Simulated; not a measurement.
A structure relaxed at PBE-D4/def2-SVP, charge 0, quartet:

```csv
atom,x (Å),y (Å),z (Å)
Br1,-2.684,-0.089,0.600
Br2,1.590,0.170,-2.237
Br3,-2.019,0.150,-3.026
C4,1.706,-0.838,0.974
C5,2.497,-0.929,2.122
C6,2.163,-0.161,3.248
C7,1.032,0.666,3.177
C8,0.276,0.690,2.003
C9,-0.775,-2.909,0.057
C10,-0.709,-4.304,0.016
C11,-0.400,-4.938,-1.196
C12,-0.170,-4.141,-2.326
C13,-0.245,-2.751,-2.211
C14,0.484,2.930,-0.495
C15,0.486,4.321,-0.357
C16,-0.721,5.022,-0.493
C17,-1.889,4.295,-0.765
C18,-1.818,2.904,-0.882
Mo19,-0.619,0.046,-0.927
N20,0.604,-0.045,0.908
N21,-0.542,-2.138,-1.035
N22,-0.648,2.227,-0.748
H23,1.959,-1.385,0.054
H24,3.373,-1.593,2.120
H25,2.773,-0.207,4.163
H26,0.722,1.288,4.029
H27,-0.644,1.287,1.921
H28,-1.051,-2.369,0.975
H29,-0.909,-4.879,0.931
H30,-0.346,-6.036,-1.260
H31,0.067,-4.586,-3.303
H32,-0.071,-2.084,-3.067
H33,1.411,2.341,-0.435
H34,1.433,4.840,-0.155
H35,-0.750,6.118,-0.395
H36,-2.860,4.794,-0.889
H37,-2.705,2.291,-1.092
```

Question: Give its formula, name or SMILES and point group.

Answer: mer-MoBr3(py)3 (C15H15Br3MoN3). Point group C2 (tolerance 0.1 Å).

Question: Summarise the bond lengths by kind (pairs closer than 1.2 times the sum of covalent radii, bridged metal pairs left out).

Answer: 12 × C–C 1.40 Å; 6 × C–N 1.36 Å; 3 × Mo–N 2.19 to 2.21 Å; 3 × Br–Mo 2.53 to 2.57 Å; 15 × C–H 1.10 Å. The metal has 6 neighbours: Br 2.57 Å, Br 2.57 Å, Br 2.53 Å, N 2.21 Å, N 2.19 Å, N 2.19 Å.

In the def2 sets Mo takes a core potential; there is no spin–orbit coupling. Single mean-field runs in def2-SVP are fitted with def2-universal-jkfit.

The PBE-D4/def2-SVP relaxation behind this (37 atoms in its input) took 25 s (wall time) on one NVIDIA H100 GPU, with 4 threads of AMD EPYC 7R13. Launch command: `dft run in.yaml --threads 4 --pin off --events-out ev --progress --plain --max-ram 46080MiB --backend cuda --devices 0, --max-vram 37GiB`. The host and GPU were shared, and the program was a development build.
